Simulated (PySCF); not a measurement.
Finite-field polarisability of Br⁻ (bromine, charge -1)

[Kr], closed-shell 1S. Computed with PySCF 2.14 in aug-cc-pVTZ-PP with one added diffuse shell each of s, d, f type with ECP10MDF (7s5p5d3f, 68 functions), with scalar relativity through the core potential. Frozen: 3s2 3p6 3d10. Energy changes in a uniform field (μhartree):

```json
{"axis": "x", "F (au)": "0.0022", "HF": "-104.267", "MP2": "-118.357", "CCSD": "-115.698", "CCSD(T)": "-119.979"}
{"axis": "x", "F (au)": "0.0044", "HF": "-417.555", "MP2": "-474.172", "CCSD": "-463.497", "CCSD(T)": "-480.738"}
```

(1) Derive α along x at CCSD(T) from the two fields.

(2) And the mean polarisability at each level?

The polarisability of an anion needs two sets of diffuse s and p functions; this basis lacks them, so these values show the method and not the converged property.

Results:

(1) With ΔE = −αF²/2 − γF⁴/24, α = −(16 ΔE(F) − ΔE(2F))/(6F²) = 49.55 bohr³.

(2) HF 43.07, MP2 48.88, CCSD 47.78, CCSD(T) 49.55 bohr³.
